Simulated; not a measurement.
Relaxation of a periodic cell of 17 atoms, Si16P (host Si, host structure diamond, interstitial P), to a largest force component of 0.08 eV/Å in at most 25 steps.

All numbers below come from DFT LDA, scalar-relativistic, plane waves, PAW. Settings: PAW set soft_1, cutoff 420 eV, k mesh 2x2x2, fermi-dirac smearing 0.05 eV, spin collinear.

```xyz
17
Lattice="0.0000 5.4300 5.4300 5.4300 0.0000 5.4300 5.4300 5.4300 0.0000" Properties=species:S:1:pos:R:3
Si 0.000 0.000 0.000
Si 1.357 1.357 1.357
Si 2.715 2.715 0.000
Si 4.072 4.072 1.357
Si 2.715 0.000 2.715
Si 4.072 1.357 4.072
Si 5.430 2.715 2.715
Si 6.787 4.072 4.072
Si 0.000 2.715 2.715
Si 1.357 4.072 4.072
Si 2.715 5.430 2.715
Si 4.072 6.787 4.072
Si 2.715 2.715 5.430
Si 4.072 4.072 6.787
Si 5.430 5.430 5.430
Si 6.787 6.787 6.787
P 4.107 4.092 4.072
```

Problem. Where does it end, and by what steps?

Solution. It converged. Limits of this set-up: coarse k mesh, PAW files made for another functional, a small cell, in which the defect meets its images. After 2 steps the energy has fallen by 0.093 eV; Si8 moved furthest, 0.04 Å.

```json
{"step": "0", "energy less start (eV)": "0.0000", "largest force component (eV/Å)": "0.622", "accepted": "yes"}
{"step": "1", "energy less start (eV)": "-0.0846", "largest force component (eV/Å)": "0.192", "accepted": "yes"}
{"step": "2", "energy less start (eV)": "-0.0934", "largest force component (eV/Å)": "0.054", "accepted": "yes"}
```

```xyz
17
Lattice="0.0000 5.4300 5.4300 5.4300 0.0000 5.4300 5.4300 5.4300 0.0000" Properties=species:S:1:pos:R:3
Si 0.008 0.008 0.008
Si 1.356 1.356 1.358
Si 2.704 2.704 0.010
Si 4.071 4.071 1.317
Si 2.705 0.009 2.705
Si 4.071 1.319 4.072
Si 5.441 2.702 2.702
Si 6.831 4.071 4.072
Si 0.009 2.706 2.706
Si 1.321 4.072 4.072
Si 2.704 5.439 2.705
Si 4.071 6.830 4.072
Si 2.707 2.708 5.437
Si 4.071 4.071 6.828
Si 5.444 5.445 5.446
Si 6.796 6.792 6.787
P 4.099 4.087 4.072
```

The run took 49 s on 1 thread of Arm Neoverse V1, with other jobs on the host, peak memory 0.6 GiB.
